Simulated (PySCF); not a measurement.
**Electron correlation in Rf(82+) (rutherfordium, charge +82)**

Starting occupation: [Ar] 3d4, 3d3/2 with m_j = -3/2, -1/2, +1/2, +3/2. All numbers are calculated (PySCF 2.14, X2C-1e with screened-nucleus spin-orbit coupling, Gaussian nucleus, in an uncontracted even-tempered set (14 s from 35 bohr⁻², ratio 2.8; 13 p from 45 bohr⁻², ratio 2.8; 8 d from 45 bohr⁻², ratio 2.8; 3 f from 140 bohr⁻², ratio 3)). Frozen: [Ne]; 12 electrons correlated; the 68 highest virtual spinors left out.

MP2 pair energies summed by pair of shells (mhartree):

| pair | energy | share (%) |
| --- | --- | --- |
| 3p3/2-3p3/2 | -179.19 | 32.5 |
| 3d3/2-3p3/2 | -125.69 | 22.8 |
| 3d3/2-3d3/2 | -81.06 | 14.7 |
| 3p1/2-3p3/2 | -35.26 | 6.4 |
| 3p3/2-3s1/2 | -33.27 | 6.0 |
| 3d3/2-3s1/2 | -32.20 | 5.8 |
| 3d3/2-3p1/2 | -27.03 | 4.9 |
| 3p1/2-3s1/2 | -15.80 | 2.9 |
| 3s1/2-3s1/2 | -11.34 | 2.1 |
| 3p1/2-3p1/2 | -10.11 | 1.8 |

Total MP2 correlation energy: -550.96 mhartree.

At this charge the one-electron X2C treatment keeps the bare 1/r₁₂, with no two-electron picture change or Breit term. The effect here is smaller than on the frozen 1s shell.

Timing: the PySCF run behind this took 1.5 s of wall time on one thread of Arm Neoverse N1. The host was shared with other jobs. Work shared with other runs, such as the integrals, isn't counted.
